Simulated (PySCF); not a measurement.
# Correlation energy of Po(3+) (polonium, charge +3)

[Xe] 4f14 5d10 6s2 6p1, 2P determinant. All numbers are calculated (PySCF 2.14, scalar relativity through the core potential, in def2-TZVPPD with the def2 core potential (60 electrons)). Frozen: 5s2 5p6 5d10; 3 electrons correlated.

```json
{"level": "CCSD", "correlation energy (mhartree)": "-37.43"}
{"level": "(T)", "correlation energy (mhartree)": "-0.32"}
{"level": "CCSD(T)", "correlation energy (mhartree)": "-37.75"}
{"level": "CCSDT", "correlation energy (mhartree)": "-37.84"}
```

Diagnostics: T1 = 0.0051, D1 = 0.0117, largest double amplitude 0.071.

Spin-orbit coupling, absent here, splits the open shell strongly.

Cost of the coupled-cluster step: about 2.9 core-seconds, for 3 correlated electrons.

Iterations:

```
CC2 = 0
CCSD nocc = (np.int64(2), np.int64(1)), nmo = (50, 50)
frozen orbitals [[0, 1, 2, 3, 4, 5, 6, 7, 8], [0, 1, 2, 3, 4, 5, 6, 7, 8]]
max_cycle = 100
direct = 0
conv_tol = 1e-08
conv_tol_normt = 1e-06
diis_space = 8
diis_start_cycle = 0
Init t2, MP2 energy = -0.0288982332213277
Init E_corr(UCCSD) = -0.0288982332215258
cycle = 1  E_corr(UCCSD) = -0.0350228637628303  dE = -0.00612463054  norm(t1,t2) = 0.0303612
cycle = 2  E_corr(UCCSD) = -0.0366487955752831  dE = -0.00162593181  norm(t1,t2) = 0.010169
cycle = 3  E_corr(UCCSD) = -0.0374372705892688  dE = -0.000788475014  norm(t1,t2) = 0.00377133
cycle = 4  E_corr(UCCSD) = -0.0374266581631454  dE = 1.06124261e-05  norm(t1,t2) = 0.000335136
cycle = 5  E_corr(UCCSD) = -0.0374284396981328  dE = -1.78153499e-06  norm(t1,t2) = 3.57141e-05
cycle = 6  E_corr(UCCSD) = -0.0374282266770975  dE = 2.13021035e-07  norm(t1,t2) = 3.55641e-06
cycle = 7  E_corr(UCCSD) = -0.0374283009318973  dE = -7.42547998e-08  norm(t1,t2) = 5.05776e-07
cycle = 8  E_corr(UCCSD) = -0.0374282911368615  dE = 9.79503578e-09  norm(t1,t2) = 9.91629e-08
UCCSD converged
E(UCCSD) = -234.913440672679  E_corr = -0.03742829113686149
UCCSD(T) correction = -0.000323976480641542
```
